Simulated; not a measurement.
Geometry optimisation, DFT PBE, scalar-relativistic, plane waves, PAW.

Input:

```yaml
crystal:
  lattice:
    - [7.3, 0.0, 0.0]
    - [5.475, 9.482978, 0.0]
    - [0.0, 0.0, 16.73415]
  atoms:
    - { symbol: "Y", position: [0.0, 0.0, 0.059758] }
    - { symbol: "Y", position: [0.5, 0.0, 0.059758] }
    - { symbol: "Y", position: [0.0, 0.3333333, 0.059758] }
    - { symbol: "Y", position: [0.5, 0.3333333, 0.059758] }
    - { symbol: "Y", position: [0.0, 0.6666667, 0.059758] }
    - { symbol: "Y", position: [0.5, 0.6666667, 0.059758] }
    - { symbol: "Y", position: [-0.1666667, 0.2222222, 0.2310888] }
    - { symbol: "Y", position: [0.3333333, 0.2222222, 0.2310888] }
    - { symbol: "Y", position: [-0.1666667, 0.5555556, 0.2310888] }
    - { symbol: "Y", position: [0.3333333, 0.5555556, 0.2310888] }
    - { symbol: "Y", position: [-0.1666667, 0.8888889, 0.2310888] }
    - { symbol: "Y", position: [0.3333333, 0.8888889, 0.2310888] }
    - { symbol: "Y", position: [0.0, 0.0, 0.4024196] }
    - { symbol: "Y", position: [0.5, 0.0, 0.4024196] }
    - { symbol: "Y", position: [0.0, 0.3333333, 0.4024196] }
    - { symbol: "Y", position: [0.5, 0.3333333, 0.4024196] }
    - { symbol: "Y", position: [0.0, 0.6666667, 0.4024196] }
    - { symbol: "Y", position: [0.5, 0.6666667, 0.4024196] }
    - { symbol: F, position: [0.2451728, -0.0010483, 0.5864744] }
    - { symbol: H, position: [0.1502896, 0.0855776, 0.6103776] }
basis:
  ecutwfc: 420.0
kpoints:
  mp_grid: { grid: [2, 2, 1] }
hamiltonian:
  xc: pbe
scf:
  occupations: { method: fermi_dirac, width: 0.05 }
  lower_state_search: "off"
relax:
  f_tol: 0.08
  max_steps: 25
  adjacent_minimum: "off"
  constraints: [{ sites: [0, 1, 2, 3, 4, 5] }]
output:
  write_density: true
  write_potential: true
  elf: true
  volumetric_format: npy
```

Launched with:

```bash
$ dft run input.yaml --threads 4 --pin off --max-ram 10240MiB --backend cpu --events-out ev --progress --plain --runs-dir out
```

Problem. Where does it end, and by what steps?

Solution. The run ended unconverged. Limits of this set-up: coarse k mesh, thin slab, slab without dipole correction, no dispersion correction for a molecule that may bind weakly. After 24 steps the energy has fallen by 3.815 eV; F19 moved furthest, 2.80 Å. Parted: F19–H20. Joined: Y13–F19, Y13–H20, Y14–H20, Y15–H20, Y18–F19.

```json
{"step": "0", "energy less start (eV)": "0.0000", "largest force component (eV/Å)": "0.284", "accepted": "yes"}
{"step": "1", "energy less start (eV)": "-0.1230", "largest force component (eV/Å)": "0.480", "accepted": "yes"}
{"step": "2", "energy less start (eV)": "-0.1530", "largest force component (eV/Å)": "0.749", "accepted": "yes"}
{"step": "3", "energy less start (eV)": "-0.1833", "largest force component (eV/Å)": "0.730", "accepted": "yes"}
{"step": "4", "energy less start (eV)": "-0.2203", "largest force component (eV/Å)": "0.477", "accepted": "yes"}
{"step": "5", "energy less start (eV)": "-0.2577", "largest force component (eV/Å)": "0.265", "accepted": "yes"}
{"step": "6", "energy less start (eV)": "-0.2941", "largest force component (eV/Å)": "0.147", "accepted": "yes"}
{"step": "7", "energy less start (eV)": "-0.3328", "largest force component (eV/Å)": "0.123", "accepted": "yes"}
{"step": "8", "energy less start (eV)": "-0.3805", "largest force component (eV/Å)": "0.132", "accepted": "yes"}
{"step": "9", "energy less start (eV)": "-0.4376", "largest force component (eV/Å)": "0.225", "accepted": "yes"}
{"step": "10", "energy less start (eV)": "-0.4829", "largest force component (eV/Å)": "0.616", "accepted": "yes"}
{"step": "11", "energy less start (eV)": "-0.6568", "largest force component (eV/Å)": "1.151", "accepted": "yes"}
{"step": "12", "energy less start (eV)": "-1.3263", "largest force component (eV/Å)": "1.743", "accepted": "yes"}
{"step": "13", "energy less start (eV)": "-2.1151", "largest force component (eV/Å)": "1.429", "accepted": "yes"}
{"step": "14", "energy less start (eV)": "-2.6510", "largest force component (eV/Å)": "0.803", "accepted": "yes"}
{"step": "15", "energy less start (eV)": "-2.8871", "largest force component (eV/Å)": "0.494", "accepted": "yes"}
{"step": "16", "energy less start (eV)": "-2.9740", "largest force component (eV/Å)": "0.327", "accepted": "yes"}
{"step": "17", "energy less start (eV)": "-3.0430", "largest force component (eV/Å)": "0.363", "accepted": "yes"}
{"step": "18", "energy less start (eV)": "-3.1284", "largest force component (eV/Å)": "0.339", "accepted": "yes"}
{"step": "19", "energy less start (eV)": "-3.2305", "largest force component (eV/Å)": "0.395", "accepted": "yes"}
{"step": "20", "energy less start (eV)": "-3.3662", "largest force component (eV/Å)": "0.496", "accepted": "yes"}
{"step": "21", "energy less start (eV)": "-3.5327", "largest force component (eV/Å)": "0.677", "accepted": "yes"}
{"step": "22", "energy less start (eV)": "-3.7102", "largest force component (eV/Å)": "0.524", "accepted": "yes"}
{"step": "23", "energy less start (eV)": "-3.7592", "largest force component (eV/Å)": "0.492", "accepted": "yes"}
{"step": "24", "energy less start (eV)": "-3.8151", "largest force component (eV/Å)": "0.143", "accepted": "yes"}
```

```xyz
20
Lattice="7.3000 0.0000 0.0000 5.4750 9.4830 0.0000 0.0000 0.0000 16.7341" Properties=species:S:1:pos:R:3
Y 0.000 0.000 1.000
Y 3.650 0.000 1.000
Y 1.825 3.161 1.000
Y 5.475 3.161 1.000
Y 3.650 6.322 1.000
Y 7.300 6.322 1.000
Y 0.014 2.084 3.778
Y 3.657 2.119 3.728
Y 1.829 5.262 3.768
Y 5.493 5.294 3.782
Y 3.677 8.433 3.785
Y 7.320 8.437 3.841
Y 0.118 -0.001 6.762
Y 3.680 0.111 6.502
Y 1.874 3.062 6.588
Y 5.479 3.220 6.436
Y 3.601 6.278 6.493
Y 7.292 6.334 6.719
F 0.632 -1.808 8.003
H 1.962 1.062 7.643
```

Run time: 5.3 min on 4 threads of Intel(R) Xeon(R) Processor @ 2.70GHz (shared host), peak memory 2.9 GiB.
